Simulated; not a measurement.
Rh II, configuration [Kr] 4d8. Method: scalar-relativistic Kohn-Sham, PBEsol, spin-polarised, spherical densities, finite nucleus; open shells are filled with parallel spins first (spin-orbit coupling, left out, can overturn this in heavy ions); Fermi nuclear charge, rms radius 4.4945 fm; computed with a radial shooting solver on a logarithmic mesh with Libxc functionals.

Normalised radial functions P(r) = r R(r), r in bohr:

```
   r/bohr * 4p down, o 4d down, + 5s down (the largest magnitude, 1.06, reaches the edge; | marks zero, & curves that meet)
  0.00352                             &+
 0.004695                             &+
 0.006262                             &+
 0.008352                             o*+
  0.01123                             o*+
  0.01498                             o &
  0.01998                             o +*
  0.02664                             o+  *
  0.03554                             |&    *
   0.0474                            +|o      *
  0.06321                           + | o       *
  0.08431                          +  |  o     *
   0.1125                          +  |     &
     0.15                            &|       o
      0.2                    *        | +       o
   0.2668              *              |    +    o
   0.3559                 *           |   +  o
   0.4746                            &*
    0.633                   o   +     |                *
   0.8443           o          +      |                          *
    1.135       o                    +|                         *
    1.514          o                  |       +        *
    2.019               o             |      *       +
    2.693                    o        | *             +
    3.592                         o   *            +
    4.791                           o *      +
     6.39                             &  +
    8.523                             &+
```

4p down: eigenvalue -57.356 eV, 2 radial nodes at r = 0.147, 0.472 bohr, <r> = 1.08 bohr, 90 % of the charge inside 1.61 bohr. 4d down: eigenvalue -12.869 eV, 1 radial node at r = 0.464 bohr, <r> = 1.56 bohr, 90 % of the charge inside 2.53 bohr. 5s down (empty): eigenvalue -10.368 eV, 4 radial nodes at r = 0.0411, 0.164, 0.452, 1.19 bohr, <r> = 2.99 bohr, 90 % of the charge inside 4.45 bohr.

Time and hardware: the run behind this took 0.2 s (wall time) on one thread (processor not recorded).
